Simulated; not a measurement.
Cost and result for the atomization energy of `CC(O)(F)[SiH2]F` (12 atoms, 11 bonds).

```xyz
12

C    -0.5378   -0.0391   -1.2806
C    -0.1552   -0.4628    0.1146
O    -1.2422   -0.6201    0.9468
F     0.5124   -1.7024   -0.0003
Si    1.1026    0.6645    1.0024
F     0.5145    2.1525    1.0371
H    -1.2239   -0.7763   -1.7126
H     0.3401    0.0244   -1.9247
H    -1.0310    0.9341   -1.2548
H    -1.9536   -1.0593    0.4645
H     2.3599    0.6889    0.2192
H     1.3141    0.1954    2.3884
```

Total charge 0; spin multiplicity 1. All single points use the PBE0-D4/def2-TZVP geometry. It is one conformer, not always the lowest. Program: an electronic-structure code. All runs use 4 threads of an Arm Neoverse V2 on a shared host. Times are those of one run each, without the atoms' runs, and a repeat can differ threefold. Electronic energies, without spin–orbit coupling; frozen cores. CCSD(T)/CBS adds CCSD(T) − MP2 in def2-TZVPP to the MP2 limit, and its time is that of the two runs behind it. T1 = 0.012. B3LYP takes the VWN-RPA correlation (the form of Gaussian; ORCA's B3LYP/G).

CCSD(T)/CBS is a level of theory with its own doubt, some kJ/mol a heavy atom from the limit and from the frozen cores, so smaller differences don't rank the functionals.

```json
{"level": "PBE-D4/def2-TZVPP (with forces)", "functions": "281", "wall time": "2.6 s", "atomization (kJ/mol)": "4649.4", "difference from CCSD(T)/CBS": "76.7", "per bond": "7.0"}
{"level": "PBE0-D4/def2-TZVPP", "functions": "281", "wall time": "3.1 s", "atomization (kJ/mol)": "4547.3", "difference from CCSD(T)/CBS": "-25.4", "per bond": "-2.3"}
{"level": "B3LYP-D4/def2-TZVPP (with forces)", "functions": "281", "wall time": "4.9 s", "atomization (kJ/mol)": "4546.2", "difference from CCSD(T)/CBS": "-26.5", "per bond": "-2.4"}
{"level": "r2SCAN-D4/def2-TZVPP (with forces)", "functions": "281", "wall time": "4.9 s", "atomization (kJ/mol)": "4572.4", "difference from CCSD(T)/CBS": "-0.3", "per bond": "0.0"}
{"level": "B2PLYP/def2-TZVPP", "functions": "281", "wall time": "7 s", "atomization (kJ/mol)": "4509.1", "difference from CCSD(T)/CBS": "-63.6", "per bond": "-5.8"}
{"level": "ωB97X-V/def2-TZVPP", "functions": "281", "wall time": "9.5 s", "atomization (kJ/mol)": "4578.2", "difference from CCSD(T)/CBS": "5.5", "per bond": "0.5"}
{"level": "ωB97M-V/def2-TZVPP (with forces)", "functions": "281", "wall time": "14 s", "atomization (kJ/mol)": "4576.1", "difference from CCSD(T)/CBS": "3.4", "per bond": "0.3"}
{"level": "MP2/def2-QZVPP", "functions": "535", "wall time": "35 s", "atomization (kJ/mol)": "4623.9", "difference from CCSD(T)/CBS": "51.2", "per bond": "4.7"}
{"level": "CCSD(T)/def2-TZVPP", "functions": "281", "wall time": "6.9 min", "atomization (kJ/mol)": "4447.6", "difference from CCSD(T)/CBS": "-125.1", "per bond": "-11.4"}
{"level": "CCSD(T)/CBS(def2)", "functions": "–", "wall time": "7.5 min", "atomization (kJ/mol)": "4572.7", "difference from CCSD(T)/CBS": "0.0", "per bond": "0.0"}
```

From PBE to PBE0 (25 % exact exchange), in def2-TZVPP and without D4, the atomization energy moves by −98.3 kJ/mol: exact exchange takes away binding that semilocal exchange gives to molecules. In def2-TZVPP, CCSD(T) changes the Hartree–Fock value by +1146.5 kJ/mol (the triples alone add +68.0 kJ/mol) and MP2 changes it by +1248.2 kJ/mol; breaking electron pairs costs correlation energy, which Hartree–Fock lacks. The D4 term adds +37.7 kJ/mol with B3LYP and +19.8 kJ/mol with PBE0; it sums over pairs of atoms, weighted by their polarisabilities, and B3LYP, whose exchange is more repulsive, gets the larger term.
